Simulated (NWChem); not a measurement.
|  | SMILES | formula | geometry optimised at |
|---|---|---|---|
| A | [Be]([SeH])[F] | BeHSeF | B3LYP/6-31G* (spherical d) |
| B | OB(O[SiH3])C | CH7BO2Si | PBE0/def2-SVP |
| C | [Si](Cl)(O)(C)O | CH5ClO2Si | PBE0/def2-SVP |
| D | NBF | BNH3F | B3LYP/6-31G* (spherical d) |

Q: Rank by dipole moment, lowest first, as NWChem gives it at B3LYP/6-31G*. Flexible species stand in one conformer each, which need not be the lowest.

A: A (0.66 D), C (1.16 D), B (1.56 D), D (2.40 D)
